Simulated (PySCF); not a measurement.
Species: C5H5F3Si.
InChI=1S/C5H5F3Si/c6-5(7,8)4-1-2-9-3-4/h1-3H,9H2

Method: PySCF, PBE0-D3(BJ)/def2-SVP geometry optimisation, gas phase.

Take the most abundant isotopes and a rigid rotor. 

(1) What are A, B and C (cm⁻¹)?

(2) What kind of rotor is it?

(3) Is it planar, by Δ = Ic − Ia − Ib?

(4) Give the other two planar moments, Paa and Pbb, and the rms extents of the mass along the axes.

(5) List the rotational levels J(Ka,Kc) to J = 3 (MHz).

(6) Which lines would a microwave search look for?

(7) Estimate the classical rotational partition function at 25 K, 100 K and 298.15 K.

Results:

(1) Ia = 169.98, Ib = 572.51, Ic = 648.64 u·Å²; 505379 MHz·u·Å²/I gives 2973, 882.7 and 779.1 MHz, that is A = 0.09917, B = 0.02945, C = 0.02599 cm⁻¹.

(2) A near-prolate asymmetric top. Ray's parameter κ = (2B − A − C)/(A − C) = -0.906; −1 is the prolate and +1 the oblate limit.

(3) Not planar: Δ = Ic − Ia − Ib = -93.85 u·Å². For a rigid frame Δ = −2 Σ m c², so Σ m c² = 46.93 u·Å² lies off the ab plane: 2.98 from hydrogen and 43.95 from heavier atoms. The atom farthest from that plane is 1.22 Å away.

(4) Paa = Σ m a² = (Ib + Ic − Ia)/2 = 525.58 and Pbb = Σ m b² = (Ia + Ic − Ib)/2 = 123.05 u·Å². With the mass M = 150.01 u, the rms extents √(P/M) along a, b and c are 1.87, 0.91, 0.56 Å.

(5) Above 0(0,0):
J = 1: 1(0,1) 1662, 1(1,1) 3752, 1(1,0) 3856
J = 2: 2(0,2) 4982, 2(1,2) 6972, 2(1,1) 7283, 2(2,1) 13554, 2(2,0) 13558
J = 3: 3(0,3) 9953, 3(1,3) 11800, 3(1,2) 12422, 3(2,2) 18540, 3(2,1) 18559, 3(3,1) 29253, 3(3,0) 29254
The levels of one J sum to (2J + 1)J(J + 1)(A + B + C)/3.

(6) The dipole components are |μa| = 2.03 D, |μb| = 0.13 D, |μc| = 0.00 D; the mirror of this Cs structure is the ab plane, so μc vanishes by symmetry and there are no c-type lines. The squared components, which scale the intensities, stand as 1.00 : 0.00 (a : b). Some lines, for components of 0.1 D or more:

```
type  branch         J(Ka,Kc)    MHz  lower level (cm⁻¹)
   b       Q  2(1,1) ← 2(0,2)   2301               0.166
   b       R  3(0,3) ← 2(1,2)   2980               0.233
   b       Q  5(1,4) ← 5(0,5)   3021               0.827
   a       R  2(1,1) ← 1(1,0)   3427               0.129
   a       R  3(2,2) ← 2(2,1)   4986               0.452
   b       Q  2(2,0) ← 2(1,1)   6275               0.243
   b       R  5(0,5) ← 4(1,4)   6565               0.608
   a       R  4(3,1) ← 3(3,0)   6655               0.976
   b       Q  5(2,4) ← 5(1,5)   7217               0.876
   a       R  5(4,2) ← 4(4,1)   8318               1.698
   b       Q  3(3,0) ← 3(2,1)  10695               0.619
   b       Q  3(3,1) ← 3(2,2)  10713               0.618
   b       Q  4(3,2) ← 4(2,3)  10724               0.840
   b       R  3(2,2) ← 2(1,1)  11257               0.243
   b       Q  4(4,1) ← 4(3,2)  14989               1.198
   b       R  4(4,1) ← 3(3,0)  21643               0.976
   b       R  5(4,2) ← 4(3,1)  23306               1.198
   b       R  5(4,1) ← 4(3,2)  23307               1.198
```

(7) Point group Cs, symmetry number σ = 1; q = (√π/σ)·√((kT/h)³/(ABC)), k/h = 20836.6 MHz/K: 14700 at 25 K, 118000 at 100 K, 607000 at 298.15 K.

No frequency check. No vibrational averaging or centrifugal distortion is included, and the geometry carries the error of its method.

Conformer computed: `[F:1][C:2]([F:3])([F:4])[C:5]1=[CH:6][SiH2:7][CH:8]=[CH:9]1`: F1–C2–C5–C6 121°.

The PBE0-D3(BJ)/def2-SVP geometry optimisation behind this (14 atoms in its input) took 2.1 min of wall time on one thread of Arm Neoverse V2, with a peak memory of 0.62 GiB. The host was shared, so the time is rough.
